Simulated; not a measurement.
Reactions of `C[O][Ge]([CH3])([NH2])[Cl]`.

Computed with an electronic-structure code on PBE0-D4/def2-TZVP structures; ΔE is electronic, products minus reactants. CBS: MP2 limit from def2 TZ/QZ plus the TZ coupled-cluster correction, frozen cores. Elements past krypton have def2 core potentials. For Ge, Sn outer-core shells are correlated without core-valence functions, which leaves a few kJ/mol of doubt a bond. Scalar relativity is left out up to krypton. Each species was taken in one conformer, which may not be the lowest.

(1) Order these by ΔE at CCSD(T)/CBS, lowest first. (Best estimate.)
A. `C[O][Ge]([CH3])([NH2])[Cl]` + `N[CH2][SnH3]` → `CN[CH2][SnH3]` + `C[O][GeH]([NH2])[Cl]`
B. `C[O][Ge]([CH3])([NH2])[Cl]` + `[NH2][Al]([OH])[F]` → `C[NH][Al]([OH])[F]` + `C[O][GeH]([NH2])[Cl]`
C. `C[O][Ge]([CH3])([NH2])[Cl]` + `[SiH3]N[SiH2]Cl` → `CN([SiH3])[SiH2]Cl` + `[CH3][Ge]([NH2])([OH])[Cl]`

Largest T1 diagnostic: 0.012, for `N[CH2][SnH3]`.

Answers

(1) C (-17.5 kJ/mol), A (+78.0 kJ/mol), B (+95.4 kJ/mol).

Wall times of runs on species here: PBE0-D4/def2-TZVP vibrational analysis (4 runs), 87 s to 2.7 min each. They ran on 2 to 4 threads of AMD EPYC 9R45 or Arm Neoverse V2 (where recorded). Some shared hosts; development build.
